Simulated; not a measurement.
Reactions of `OCCCF`.

Calculated with an electronic-structure code (gas phase, PBE0-D4/def2-TZVP geometries, no zero-point term in ΔE). CBS: MP2 limit from def2 TZ/QZ plus the TZ coupled-cluster correction, frozen cores. This one scheme is used for every species. Functionals use def2-TZVPP. Elements past krypton have def2 core potentials. For As, Sn outer-core shells are correlated without core-valence functions, which leaves a few kJ/mol of doubt a bond. Scalar relativity is left out up to krypton. One conformer a species, not always the lowest.

| reaction | ωB97X-V (kcal/mol) | B2PLYP (kcal/mol) | PBE0-D4 (kcal/mol) | CCSD/CBS(def2) (kcal/mol) |
| --- | --- | --- | --- | --- |
| `OCCCF` + `O[SiH2]O` → `OCO[SiH2]O` + `CCF` | 1.9 | 2.3 | 2.4 | 3.9 |
| `OCCCF` + H₂ → ethanol + fluoromethane | -10.7 | -12.5 | -11.3 | -11.7 |
| `OCCCF` + `[OH][SnH3]` → `OC[O][SnH3]` + `CCF` | 3.9 | 3.6 | 4.0 | 5.0 |
| `OCCCF` + H₂O → `OCCCO` + H–F | 2.9 | 2.9 | 2.0 | 2.1 |
| `OCCCF` + `OCF` → `FCOCF` + ethanol | 2.3 | 2.3 | 3.0 | 3.9 |
| `OCCCF` + H₂S → `OCCCS` + H–F | -4.1 | -4.7 | -6.4 | -6.9 |
| `OCCCF` + `CC(O)F` → `CC(F)OCF` + ethanol | 2.0 | 2.1 | 2.6 | 3.5 |
| `OCCCF` + arsine → `OCC[AsH2]` + fluoromethane | 2.9 | 2.0 | 2.2 | 1.9 |

**Question.** Give the CCSD(T)/CBS values in the same order. (Estimate.)

**Answer.** Computed: 3.7, -10.8, 4.8, 1.8, 3.7, -7.8, 3.3, 1.5 kcal/mol.

Largest T1 diagnostic: 0.014, for `[OH][SnH3]`.

Wall-clock times of runs on species here (2 to 13 atoms): PBE0-D4/def2-TZVPP single point (20 runs), 0.05 to 10 s each; PBE0-D4/def2-TZVP vibrational analysis (16 runs), 0.15 s to 3.9 min each. They ran on 2 to 4 threads of various Arm Neoverse and Intel Xeon processors (where recorded). Some hosts were shared, so the times are rough. The program was a development build.
